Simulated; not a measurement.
Reactions of CH₅FSeSi₂ (`FC[SiH]1[SiH2][Se]1`).

Gas-phase electronic energies from the program, PBE0-D4/def2-TZVP geometries. CCSD(T)/CBS adds triple-zeta CCSD(T) − MP2 to the extrapolated MP2 energy (def2 sets, frozen cores). This one scheme is used for every species, atoms too. DFT in def2-TZVPP. Open shells (•) are unrestricted, without spin–orbit coupling. Spin–orbit coupling would lower the free atoms: a little for C, F, Si; clearly for Se. For Se outer-core shells are correlated without core-valence functions, so the limit isn't a true one: a few kJ/mol of doubt a bond, and 10 to 20 or more in all where bonds break to atoms. Scalar relativity is left out up to krypton. Each species was taken in one conformer, which may not be the lowest. Close contacts that the SMILES don't draw, and that count in the energies: Al···F 2.01 Å in `FC[SiH2][NH][AlH2]`.

| reaction | ωB97X-V (kcal/mol) | HF/CBS(def2) (kcal/mol) | PBE-D4 (kcal/mol) | CCSD/CBS(def2) (kcal/mol) | CCSD(T)/CBS(def2) (kcal/mol) |
| --- | --- | --- | --- | --- | --- |
| `FC[SiH]1[SiH2][Se]1` + H₂ → `C[SiH]1[SiH2][Se]1` + H–F | -30.7 | -33.0 | -30.3 | -34.5 | -34.0 |
| `FC[SiH]1[SiH2][Se]1` + `N#CO` → `N#COCF` + `[SiH2]1[SiH2][Se]1` | 7.3 | 4.2 | 9.1 | 8.6 | 8.7 |
| `FC[SiH]1[SiH2][Se]1` + CH₄ → `C[SiH]1[SiH2][Se]1` + fluoromethane | -3.6 | -5.2 | -2.8 | -4.3 | -4.1 |
| `FC[SiH]1[SiH2][Se]1` + H–F → `F[SiH]1[SiH2][Se]1` + fluoromethane | -34.3 | -40.4 | -31.2 | -34.2 | -33.3 |
| `FC[SiH]1[SiH2][Se]1` → `F[SiH]1C[SiH2][Se]1` | -72.7 | -76.8 | -66.7 | -75.8 | -75.0 |
| `FC[SiH]1[SiH2][Se]1` → C• + F• + 5 H• + Se• + 2 Si• | 788.8 | 561.6 | 795.0 | 771.2 | 784.7 |
| `FC[SiH]1[SiH2][Se]1` + `F[SiH2][NH][AlH2]` → `F[SiH]1[SiH2][Se]1` + `FC[SiH2][NH][AlH2]` | 1.3 | 3.5 | 2.5 | 1.9 | 1.6 |
| `FC[SiH]1[SiH2][Se]1` + ethanol → `CCOCF` + `[SiH2]1[SiH2][Se]1` | 1.1 | -1.1 | 2.9 | 2.6 | 2.7 |
| `FC[SiH]1[SiH2][Se]1` + H₂ → `[SiH2]1[SiH2][Se]1` + fluoromethane | -9.3 | -15.9 | -7.2 | -10.3 | -9.0 |
| `FC[SiH]1[SiH2][Se]1` → `[CH2]` (triplet) + `F[SiH]1[SiH2][Se]1` | 61.6 | 21.3 | 62.6 | 54.0 | 57.0 |

Largest T1 diagnostic: 0.014, for `N#CO`.

Wall-clock times of runs on species here (2 to 12 atoms): PBE-D4/def2-TZVPP single point (16 runs), 0.1 to 16 s each on 2 to 4 threads; wB97X-V/def2-TZVPP single point (16 runs), 0.15 to 35 s each on 2 to 4 threads; PBE0-D4/def2-TZVP relaxation (16 runs), 0.15 s to 3.4 min each on 2 to 4 threads; CCSD(T)/def2-TZVPP single point (16 runs), 0.1 s to 4.7 min each on 2 to 4 threads, plus one NVIDIA H100 GPU for one of the runs. They ran on various AMD EPYC, Arm Neoverse and Intel Xeon processors (where recorded). Some hosts and some GPUs were shared, so the times are rough. The program was a development build.
